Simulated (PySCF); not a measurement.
Positional isomers: propene cyano+silyl. Isolated molecules, 0 K electronic values unless said otherwise. One relaxed conformer stands for each flexible species; it need not be the lowest. Strings in code marks are SMILES.

Computed with B3LYP-D3(BJ)/def2-TZVP run with PySCF. B3LYP has the VWN-RPA correlation part, as in Gaussian. Excitations are Tamm–Dancoff values on a coarser integration grid. The basis has no diffuse functions, so Rydberg states are missing or too high.

```json
[
 {"species": "`N#CC(=C)C[SiH3]`", "HOMO–LUMO gap (eV)": "(withheld)", "S1 oscillator strength": "0.283", "S1 excitation (TDA) (eV)": "6.20", "LUMO (eV)": "-1.70"},
 {"species": "`C(/C(=C\\[SiH3])C)#N`", "HOMO–LUMO gap (eV)": "5.94", "S1 oscillator strength": "0.000", "S1 excitation (TDA) (eV)": "6.02", "LUMO (eV)": "-1.90"},
 {"species": "`C/C([SiH3])=C/C#N`", "HOMO–LUMO gap (eV)": "5.88", "S1 oscillator strength": "(withheld)", "S1 excitation (TDA) (eV)": "5.88", "LUMO (eV)": "-1.90"},
 {"species": "`C/C=C(/[SiH3])C#N`", "HOMO–LUMO gap (eV)": "6.01", "S1 oscillator strength": "0.001", "S1 excitation (TDA) (eV)": "5.81", "LUMO (eV)": "(withheld)"},
 {"species": "`C(#N)/C=C/C[SiH3]`", "HOMO–LUMO gap (eV)": "5.85", "S1 oscillator strength": "0.710", "S1 excitation (TDA) (eV)": "6.02", "LUMO (eV)": "-1.65"},
 {"species": "`N#C/C=C\\C[SiH3]`", "HOMO–LUMO gap (eV)": "5.84", "S1 oscillator strength": "0.499", "S1 excitation (TDA) (eV)": "(withheld)", "LUMO (eV)": "(withheld)"},
 {"species": "`N#CC/C=C/[SiH3]`", "HOMO–LUMO gap (eV)": "(withheld)", "S1 oscillator strength": "0.007", "S1 excitation (TDA) (eV)": "6.72", "LUMO (eV)": "(withheld)"},
 {"species": "`N#CC/C=C\\[SiH3]`", "HOMO–LUMO gap (eV)": "(withheld)", "S1 oscillator strength": "0.027", "S1 excitation (TDA) (eV)": "6.65", "LUMO (eV)": "-1.17"}
]
```

Q: What belongs in the gaps?

A: 
- `N#CC(=C)C[SiH3]`, HOMO–LUMO gap (eV): 5.96
- `C/C([SiH3])=C/C#N`, S1 oscillator strength: 0.000
- `C/C=C(/[SiH3])C#N`, LUMO (eV): -1.76
- `N#C/C=C\C[SiH3]`, S1 excitation (TDA) (eV): 5.97
- `N#C/C=C\C[SiH3]`, LUMO (eV): -1.66
- `N#CC/C=C/[SiH3]`, HOMO–LUMO gap (eV): 6.95
- `N#CC/C=C/[SiH3]`, LUMO (eV): -1.12
- `N#CC/C=C\[SiH3]`, HOMO–LUMO gap (eV): 6.88
